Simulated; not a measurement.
Basis-set extrapolation for `C=CB(N)CF` (PBE0-D4/def2-TZVP geometry, frozen core, the Gaussian-basis code of the program). Multiplicity 1, RHF reference.

|  | def2-TZVPP | def2-QZVPP |
| --- | --- | --- |
| HF | -296.401258 | -296.414663 |
| MP2 correlation | -1.048942 | -1.126416 |
| CCSD(T) correlation | -1.134850 | not run |

Energies in hartree. Use E(X) = E(∞) + A·exp(−7.88·√X) for Hartree–Fock and E(X) = E(∞) + B·X^(−2.97) for correlation, with X = 3 and 4, and add CCSD(T) minus MP2 of the smaller set to the MP2 limit.

What is the CCSD(T) energy at the basis-set limit?

HF limit: -296.414663 + (-0.013405) × 0.13774 = -296.41651. MP2 limit: -1.126416 + (-0.077474) × 0.74074 = -1.18380. Higher-order term: -1.134850 − (-1.048942) = -0.08591. Total: -297.68622 hartree, 394.1 kJ/mol below CCSD(T)/def2-TZVPP.

Wall-clock times of runs on this molecule (13 atoms): PBE0-D4/def2-TZVPP single point, 3.2 s; CCSD(T)/def2-TZVPP single point, 5.8 min. They ran on 4 threads of Arm Neoverse V1. The hosts were shared, so the times are rough. The program was a development build.
